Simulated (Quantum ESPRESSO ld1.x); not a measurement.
Question: Coherent X-ray form factor from a spherical all-electron density. Calculated with ld1.x of Quantum ESPRESSO 7.5: scalar-relativistic Kohn-Sham, LDA (Slater exchange, Perdew-Zunger correlation), spin-polarised, spherical densities, point nucleus.

| sin(theta)/lambda (1/angstrom) | f0 (electrons) |
|---|---|
| 0.05 | 58.917 |
| 0.1 | 58.668 |
| 0.15 | 58.257 |
| 0.2 | 57.688 |
| 0.25 | 56.968 |
| 0.3 | 56.107 |
| 0.4 | 54.001 |
| 0.5 | 51.463 |
| 0.6 | 48.603 |
| 0.8 | 42.365 |
| 1 | 36.119 |
| 1.25 | 29.217 |
| 1.5 | 23.843 |
| 2 | 17.400 |

The species is in the configuration that NIST lists as its ground one. Which atom or ion scatters so?

Answer: The uranium ion U33+, [Kr] 4d10 4f13. Extrapolating in s^2 from the first two rows gives f0(0) = 59.0, near the electron count 59; among species with that count, the fall with angle is slower the higher Z, and the table is that of Z = 92.

Timing: the calculation behind this took 0.81 s on one thread (processor not recorded).
